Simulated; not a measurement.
Ionisation of neutral lawrencium, [Rn] 5f14 7s2 7p1, to [Rn] 5f14 7s2 as the strength of local exchange is varied. Calculated with a radial shooting solver on a logarithmic mesh with Libxc functionals: scalar-relativistic Kohn-Sham, Slater X-alpha exchange (alpha = 2/3 is LDA exchange), no correlation, spin-polarised, spherical densities, finite nucleus; open shells are filled with parallel spins first (spin-orbit coupling, left out, can overturn this in heavy ions); Fermi nuclear charge, rms radius 5.95 fm (estimated from 0.836 A^(1/3) + 0.57 fm).

| alpha | E(Lr) (hartree) | exchange (hartree) | IE (eV) | -e of the level emptied (eV) | <r> of it (bohr) |
|---|---|---|---|---|---|
| 0.607 | -37413.0102 | -502.8140 | 3.222 | 1.429 (7p) | 5.636 |
| 0.667 | -37463.2627 | -553.3052 | 3.465 | 1.645 (7p) | 5.446 |
| 0.703 | -37493.4487 | -583.6677 | 3.614 | 1.781 (7p) | 5.341 |
| 0.823 | -37594.2552 | -685.2429 | 4.138 | 2.267 (7p) | 5.030 |
| 0.827 | -37597.6204 | -688.6384 | 4.156 | 2.284 (7p) | 5.021 |
| 0.939 | -37691.9740 | -783.9678 | 4.677 | 2.782 (7p) | 4.777 |
| 0.971 | -37718.9780 | -811.2947 | 4.832 | 2.931 (7p) | 4.713 |
| 1.008 | -37750.2268 | -842.9414 | 5.014 | 3.108 (7p) | 4.643 |

NIST Atomic Spectra Database: 4.96 +/- 0.05 eV (measured). The Delta-SCF value meets it near alpha = 1.00. Open shells are spherical and high-spin; term and fine-structure splittings are not resolved. Spin-orbit splitting is averaged out at the scalar-relativistic level.

Cost: 16 timed runs behind this took 0.42 to 0.46 s of wall time each (median 0.45 s), on one thread (processor not recorded).
